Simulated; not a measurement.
The numbers below are computed, except where a source is named.
All-electron atom: K2+ in [Ne] 3s1 3p5 4p1 (not the ground configuration). Code: a radial shooting solver on a logarithmic mesh with Libxc functionals. Model: scalar-relativistic Kohn-Sham, r2SCAN, spin-polarised, spherical densities, finite nucleus; open shells are filled with parallel spins first; meta-GGA in the generalised Kohn-Sham scheme; Fermi nuclear charge, rms radius 3.4349 fm.

Normalised radial functions P(r) = r R(r), r in bohr:

```
   r/bohr * 2p down (the largest magnitude, 1.63, reaches the edge; | marks zero)
 0.003954 *
  0.00453 *
 0.005149 *
 0.005899 *
 0.006758 *
 0.007681 *
   0.0088 |*
  0.01008 |*
  0.01146 |*
  0.01313 |*
  0.01492 |*
  0.01709 | *
  0.01958 | *
  0.02226 |  *
   0.0255 |   *
  0.02922 |    *
  0.03321 |     *
  0.03804 |       *
  0.04359 |        *
  0.04954 |          *
  0.05675 |             *
  0.06502 |                *
   0.0739 |                   *
  0.08467 |                       *
    0.097 |                            *
   0.1102 |                                *
   0.1263 |                                     *
   0.1447 |                                          *
   0.1645 |                                              *
   0.1884 |                                                  *
   0.2142 |                                                    *
   0.2454 |                                                      *
   0.2811 |                                                      *
   0.3195 |                                                    *
    0.366 |                                                 *
   0.4194 |                                            *
   0.4766 |                                      *
   0.5461 |                               *
   0.6256 |                       *
    0.711 |                 *
   0.8146 |           *
   0.9333 |       *
    1.061 |   *
    1.215 | *
    1.392 |*
    1.582 *
    1.813 *
    2.077 *
    2.361 *
    2.705 *
    3.074 *
    3.522 *
    4.035 *
    4.586 *
    5.254 *
    6.019 *
    6.841 *
    7.838 *
     8.98 *
    10.21 *
    11.69 *
```

2p down: eigenvalue -318.61 eV, 0 radial nodes, <r> = 0.349 bohr, 90 % of the charge inside 0.577 bohr.

The calculation behind this took 0.11 s on one thread (processor not recorded).
